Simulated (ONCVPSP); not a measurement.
An odd input for ONCVPSP 4.0.1 (americium)

Command:

```bash
oncvpsp.x < Am.dat > Am.out
```

Input:

```
# ATOM AND REFERENCE CONFIGURATION
# atsym  z   nc   nv     iexc    psfile
  Am 95.00   13    5  -116133      upf
#
#   n    l    f
    1    0    2.00
    2    0    2.00
    2    1    6.00
    3    0    2.00
    3    1    6.00
    3    2   10.00
    4    0    2.00
    4    1    6.00
    4    2   10.00
    4    3   14.00
    5    0    2.00
    5    1    6.00
    5    2   10.00
    5    3    7.00
    6    0    2.00
    6    1    6.00
    6    2    1.00
    7    0    1.00
#
# PSEUDOPOTENTIAL AND OPTIMIZATION
# lmax
    2
#
#   l,   rc,      ep,       ncon, nbas, qcut
    0    2.40    0.00    4    9    4.80
    1    1.60    0.00    4    8    5.20
    2    4.00    0.00    3    7    4.40
    3    1.50    0.00    5    9   12.10
#
# LOCAL POTENTIAL
# lloc, lpopt,  rc(5),   dvloc0
    3    5    1.50    0.00
#
# VANDERBILT-KLEINMAN-BYLANDER PROJECTORs
# l, nproj, debl
    0    2    1.10
    1    2    2.80
    2    1    3.30
    3    0    2.10
#
# MODEL CORE CHARGE
# icmod, fcfact, rcfact
    1    0.45    0.00
#
# LOG DERIVATIVE ANALYSIS
# epsh1, epsh2, depsh
   -3.00    5.00    0.02
#
# OUTPUT GRID
# rlmax, drl
    6.00    0.01
#
# TEST CONFIGURATIONS
# ncnf
    4
# nvcnf
#   n    l    f
    5
    5    3    7.00
    6    0    2.00
    6    1    6.00
    6    2    0.00
    7    0    2.00
#
    5
    5    3    7.00
    6    0    2.00
    6    1    6.00
    6    2    0.00
    7    0    1.00
#
    5
    5    3    7.00
    6    0    2.00
    6    1    6.00
    6    2    0.00
    7    0    0.00
#
    5
    5    3    7.00
    6    0    2.00
    6    1    6.00
    6    2    0.00
    7    0    1.50
#
```

Output:

```
ONCVPSP  (Optimized Norm-Conservinng Vanderbilt PSeudopotential)
scalar-relativistic version 4.0.1

Read ERROR, input data file line  33
Program will stop
```

Q: This input was made by a single change from one that runs to its end. What was changed?

A: The change: lmax lowered by one with the lists unchanged. The program refuses the input: "Read ERROR, input data file line 33".
